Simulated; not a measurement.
Charge is removed step by step from the 5f down level of the mendelevium ion Md2+, starting from [Rn] 5f(up 7, down 6). Level of theory: scalar-relativistic Kohn-Sham, SCAN, spin-polarised, spherical densities, finite nucleus; meta-GGA in the generalised Kohn-Sham scheme; Fermi nuclear charge, rms radius 5.89 fm (estimated from 0.836 A^(1/3) + 0.57 fm) (a radial shooting solver on a logarithmic mesh with Libxc functionals). At the starting occupation the eigenvalue is -20.105 eV. Estimate the energy to remove one whole electron from this level, the eigenvalue at the end, and how far E(n) bends from a straight line.

Answer. Delta-SCF 27.577 eV; final eigenvalue -35.219 eV; the deviation from the straight line is -1.891 eV at 0.5 electron removed, the largest on the grid computed. Slater's transition state (half an electron removed) gives 27.459 eV. Integrating minus the eigenvalue over the occupation (Janak's theorem) gives 27.527 eV. In this scalar-relativistic scheme the density is built from large components alone, so the theorem holds only approximately. The mean slope of the eigenvalue, de/dn, is 15.1 eV per electron. Ionisation energy of Md2+ in the NIST Atomic Spectra Database: 24.3 eV (semi-empirical).

Beside tabulated values, note that scalar-relativistic runs lack spin-orbit coupling.

Timing: 9 timed runs behind this took 0.34 s of wall time each, on one thread (processor not recorded).
